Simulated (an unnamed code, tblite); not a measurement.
Cost and result up the ladder for W(NMe)2(OH)2 (C2H8N2O2W) (15 atoms). The state is a singlet with charge 0. Geometry: PBE-D4/def2-SVP.

```xyz
15

W     1.068    0.293   -0.144
N    -0.209    0.513   -1.352
C    -1.492    0.535   -1.969
H    -1.813    1.578   -2.189
H    -1.477   -0.014   -2.937
H    -2.278    0.068   -1.333
N     0.418   -0.455    1.324
C    -0.481   -1.077    2.235
H    -0.165   -2.121    2.460
H    -0.509   -0.528    3.204
H    -1.524   -1.117    1.844
O     1.721    2.056    0.306
H     1.925    2.272    1.233
O     2.383   -0.929   -0.860
H     2.432   -1.076   -1.822
```

The unnamed code on 4 threads of Arm Neoverse V2 on a shared host; xTB runs through tblite. Times are rough, summed over both states, and most runs start from the orbitals of an earlier one. PBE0-D4/def2-TZVP serves as the yardstick here, not as an exact answer. The other state is a doublet.

In the def2 sets W takes a core potential; there is no spin–orbit coupling. The xTB rows come from tblite.

Run but left out: HF/def2-TZVP (charge +1 doublet: ⟨S²⟩ 1.27, where a pure state has 0.75).

Raw xTB energies of ions are shifted by several eV.

```tsv
level	functions	wall time	vertical IE (eV)	difference from PBE0-D4/def2-TZVP (eV)
GFN1-xTB	49	-	12.85	4.36
GFN2-xTB	41	-	12.15	3.66
PBE-D4/def2-TZVP	274	9.5 s	8.21	-0.28
PBE0-D4/def2-TZVP (with forces)	274	30 s	8.49	0.00
```
